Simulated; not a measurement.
Reactions of `[NH2][AlH][SiH2][TeH]`.

Computed with an electronic-structure code on PBE0-D4/def2-TZVP structures; ΔE is electronic, products minus reactants. CCSD(T)/CBS is the MP2 limit (def2-TZVPP, def2-QZVPP) plus CCSD(T) − MP2 in def2-TZVPP, frozen cores. This one scheme is used for every species. DFT in def2-TZVPP. def2 core potentials past Kr. For Ge, Te outer-core shells are correlated without core-valence functions, which leaves a few kJ/mol of doubt a bond. Scalar relativity is left out up to krypton. Each species was taken in one conformer, which may not be the lowest.

```csv
reaction,CCSD(T)/CBS(def2) (kJ/mol)
`[NH2][AlH][SiH2][TeH]` + H₂ → `[SiH3][TeH]` + `[NH2][AlH2]`,0
`[NH2][AlH][SiH2][TeH]` + H₂O → `[NH2][AlH][SiH2]O` + H₂Te,7
`[NH2][AlH][SiH2][TeH]` + `C=N` → `C=[N][AlH][NH2]` + `[SiH3][TeH]`,?
`[NH2][AlH][SiH2][TeH]` + H₂ → `[NH2][AlH][SiH3]` + H₂Te,52
`[NH2][AlH][SiH2][TeH]` + `[OH][GeH3]` → `[OH][GeH2][TeH]` + `[NH2][AlH][SiH3]`,-3
```

Problem. Fill in the missing values. (An estimate is asked.)

Solution. The calculation gave: `[NH2][AlH][SiH2][TeH]` + `C=N` → `C=[N][AlH][NH2]` + `[SiH3][TeH]`: -47.7 kJ/mol.

Largest T1 diagnostic: 0.013, for `[NH2][AlH][SiH3]`.

Wall times of runs on species here (2 to 10 atoms): PBE0-D4/def2-TZVPP single point (12 runs), 0.05 to 3.4 s each; PBE0-D4/def2-TZVP vibrational analysis (11 runs), 0.15 s to 2.1 min each. They ran on 2 to 4 threads of various AMD EPYC, Arm Neoverse and Intel Xeon processors (where recorded). Some hosts were shared, so the times are rough. The program was a development build.
